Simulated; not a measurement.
A set of 12 reactions (isomerisation), with CCSD(T)/CBS values in kJ/mol:

```tsv
reaction	ΔE
`C1=COCC1` → `C=COC=C`	70.8
`C=C(C)C(=O)O` → `COC1C=CO1`	241.3
`C[SiH2]/C(Cl)=C\F` → `C=C(CCl)[SiH2]F`	-176.3
`CBO` → `BCO`	251.3
`OC1([SiH3])[SiH2]S1` → `O[Si]1(S)C[SiH2]1`	-177.7
`BN=C1CC1` → `BCN=C=C`	82.8
`C=C[Se]CO` → `CC1OC[Se]1`	9.0
`CSB(C)O` → `CCB(O)S`	-1.7
`C[SiH](O)[SnH3]` → `[SiH3]C[O][SnH3]`	208.3
`CC#CC=O` → `C=C1C=C1O`	122.9
`C1OCS1` → `OCC=S`	-59.3
`CC#CC=O` → `c1ccoc1`	-126.2
```

Computed with an electronic-structure code on PBE0-D4/def2-TZVP structures; ΔE is electronic, products minus reactants. CCSD(T)/CBS adds triple-zeta CCSD(T) − MP2 to the extrapolated MP2 energy (def2 sets, frozen cores). DFT in def2-TZVPP. Elements past krypton have def2 core potentials. For Se, Sn outer-core shells are correlated without core-valence functions, which leaves a few kJ/mol of doubt a bond. Scalar relativity is left out up to krypton. Each species was taken in one conformer, which may not be the lowest. Close contacts that the SMILES don't draw, and that count in the energies: O···B 1.68 Å in `BCO`.

Give the mean, mean absolute and largest difference (level minus CCSD(T)/CBS, kJ/mol) for: PBE-D4, r2SCAN-D4, PBE0-D4, ωB97X-V, r2SCAN, PBE0, HF/def2-TZVPP, SCS-MP2/def2-TZVPP, CCSD/def2-TZVPP, HF/def2-QZVPP, SCS-MP2/def2-QZVPP, HF/CBS(def2), MP2/CBS(def2), CCSD/CBS(def2). (An estimate is asked.)

The program gave:
```csv
level,mean,mean absolute,largest
PBE-D4,0.5,8.7,30.1
r2SCAN-D4,0.2,6.7,18.3
PBE0-D4,-0.4,10.9,-28.6
ωB97X-V,-1.0,9.3,17.7
r2SCAN,0.3,6.6,18.6
PBE0,-0.3,10.5,-27.0
HF/def2-TZVPP,3.0,13.6,30.8
SCS-MP2/def2-TZVPP,1.9,5.1,15.1
CCSD/def2-TZVPP,0.6,3.1,7.2
HF/def2-QZVPP,2.6,13.9,30.2
SCS-MP2/def2-QZVPP,1.8,4.4,12.2
HF/CBS(def2),2.6,13.9,30.2
MP2/CBS(def2),1.1,4.1,8.6
CCSD/CBS(def2),0.4,2.2,-4.3
```

The largest T1 diagnostic in the set is 0.016, for `OCC=S` (customary mark 0.02).

CCSD(T)/CBS is a level of theory with its own doubt, and the functionals carry their triple-zeta basis error, so these figures describe this set and don't rank the functionals.

Wall-clock times of runs on species here (8 to 12 atoms): PBE-D4/def2-TZVPP single point (23 runs), 1.1 to 8.5 s each on 2 to 4 threads, plus one NVIDIA H100 GPU for 2 of the runs; CCSD(T)/def2-TZVPP single point (23 runs), 4.1 s to 8.4 min each on 2 to 4 threads, plus one NVIDIA H100 GPU for 2 of the runs. They ran on various AMD EPYC, Arm Neoverse and Intel Xeon processors (where recorded). Some hosts and some GPUs were shared, and the program was a development build.
